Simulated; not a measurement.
The numbers below are computed, except where a source is named.
Isoelectronic series with 75 electrons, each ion in its NIST ground configuration. Level of theory: scalar-relativistic Kohn-Sham, r2SCAN, spin-unpolarised, spherical densities, finite nucleus; meta-GGA in the generalised Kohn-Sham scheme; Fermi nuclear charge, rms radius of each element as measured or else 0.836 A^(1/3) + 0.57 fm (a radial shooting solver on a logarithmic mesh with Libxc functionals). Total energies (hartree) and mean radii <r> (bohr) (* marks an orbital that is empty in some or all of the ions):

ion,configuration,E (hartree),5d,6s*
Re,[Xe] 4f14 5d5 6s2,-16691.2390,1.922,3.067
Bi8+,[Xe] 4f14 5d7,-21509.4663,1.110,1.700
Pa16+,[Xe] 4f14 5d7,-27115.3504,0.8354,1.241
Es24+,[Xe] 4f14 5d7,-33588.4765,0.6808,0.9877
Bh32+,[Xe] 4f14 5d7,-41044.0018,0.5776,0.8191

5d drops below 6s between Re and Bi8+.

Cost: 5 timed runs behind this needed 0.17 to 0.22 s of wall time each (median 0.19 s), on one thread (processor not recorded).
